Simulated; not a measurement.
Mn+, 24 electrons, occupied as [Ar] 3d5 4s1.

Method: scalar-relativistic Kohn-Sham, PBE, spin-polarised, spherical densities, point nucleus; open shells are filled with parallel spins first; computed with a radial shooting solver on a logarithmic mesh with Libxc functionals.

Energy parts (eV):
part                      energy
total                 -31517.123
kinetic                31866.047
electron-nucleus      -75057.233
Hartree                13090.031
exchange-correlation   -1415.969

Orbitals (lengths in bohr, moments of r in powers of bohr):
orbital	occ.	eigenvalue (eV)	<r^2>	<r>
1s up	1	-6436.696	0.004988	0.06090
1s down	1	-6436.675	0.004988	0.06090
2s up	1	-751.8920	0.09240	0.2797
2s down	1	-749.7833	0.09202	0.2791
2p up	3	-637.9066	0.07529	0.2474
2p down	3	-636.2973	0.07489	0.2468
3s up	1	-95.5957	0.8373	0.8516
3s down	1	-90.2900	0.8422	0.8539
3p up	3	-64.3151	0.9636	0.9039
3p down	3	-59.0788	0.9746	0.9085
3d up	5	-16.3528	1.791	1.169
4s up	1	-12.6172	8.605	2.744
3d down	0	-11.4139	1.997	1.224
4p up	0	-7.7052	13.63	3.440

The highest occupied level is 4s up at -12.617 eV. The density falls to 0.001 e/bohr^3 at r = 3.89 bohr. Spin moment in Bohr magnetons: 6. Summed over all electrons, <r^2> = 25.70 bohr^2, which gives a Langevin (diamagnetic) susceptibility term of -20.4 x 10^-6 cm^3/mol. For comparison, the ionisation energy in NIST's Atomic Spectra Database is 15.640 eV (measured). In exact Kohn-Sham theory the highest level is minus the ionisation energy, but local and semilocal functionals leave it too shallow, through self-interaction and a potential that decays too fast; potentials with the right tail come closer.

Run time: the run behind this needed 0.18 s of wall time on one thread (processor not recorded).
